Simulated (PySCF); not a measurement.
C₅H₁₁N₂, SMILES C(C)(=[N])NC(C)C (connectivity only; charge and spin as stated), charge -1, multiplicity 1.

The structure is a stationary point at B3LYP-D3(BJ)/def2-SVPD. The spin state was assumed, not searched. The isomer is the one that the SMILES or the coordinates give; other isomers of the formula were not compared. The values are those of a single conformer.

Method: B3LYP-D3(BJ)/def2-SVPD in PySCF.

No scaling factor is applied to the harmonic values.

```csv
mode,ν (cm⁻¹),IR (km/mol),moving atoms (share of kinetic energy)
1,74,5.0,"C 46 %, H 29 %, N 24 %"
2,133,5.4,"H 38 %, C 37 %, N 26 %"
3,158,4.6,"H 83 %, N 14 %"
4,213,27.8,"N 40 %, C 35 %, H 25 %"
5,214,1.0,H 94 %
6,245,2.9,H 87 %
7,315,1.8,"C 54 %, H 36 %, N 10 %"
8,395,7.1,"C 50 %, H 40 %, N 10 %"
9,413,3.5,"C 44 %, H 42 %, N 14 %"
10,450,7.0,"N 47 %, C 30 %, H 24 %"
11,491,41.7,"H 54 %, C 29 %, N 17 %"
12,575,41.4,"N 42 %, C 31 %, H 28 %"
13,628,29.4,"C 58 %, H 24 %, N 17 %"
14,737,61.5,"H 44 %, N 31 %, C 25 %"
15,829,0.7,"C 49 %, H 36 %, N 15 %"
16,882,52.6,"C 52 %, H 30 %, N 18 %"
17,904,2.7,"H 87 %, C 13 %"
18,935,2.4,"H 60 %, C 39 %"
19,981,0.4,"H 59 %, C 39 %"
20,1028,17.4,"H 46 %, N 31 %, C 23 %"
21,1064,97.8,"C 52 %, H 44 %"
22,1128,5.5,"C 51 %, H 46 %"
23,1154,15.1,"H 49 %, C 45 %"
24,1200,22.8,"C 46 %, H 42 %, N 11 %"
25,1302,21.9,"H 79 %, C 21 %"
26,1323,4.5,"H 80 %, C 19 %"
27,1336,16.3,"H 75 %, C 21 %"
28,1354,47.6,"H 78 %, C 20 %"
29,1357,27.7,"H 72 %, C 27 %"
30,1429,17.8,"H 81 %, C 11 %, N 8 %"
31,1438,0.8,H 96 %
32,1444,0.3,H 94 %
33,1450,5.5,H 95 %
34,1461,6.7,H 90 %
35,1481,1.1,H 93 %
36,1497,1.3,H 95 %
37,1760,171.3,"C 57 %, N 41 %"
38,2938,157.1,H 96 %
39,2948,39.2,H 92 %
40,2978,74.0,H 97 %
41,2988,195.9,H 96 %
42,3000,79.1,"H 91 %, C 9 %"
43,3047,75.2,"H 91 %, C 9 %"
44,3065,65.7,"H 91 %, C 9 %"
45,3110,0.5,"H 91 %, C 9 %"
46,3113,9.2,"H 91 %, C 9 %"
47,3122,22.9,"H 91 %, C 9 %"
48,3486,32.0,H 93 %
```
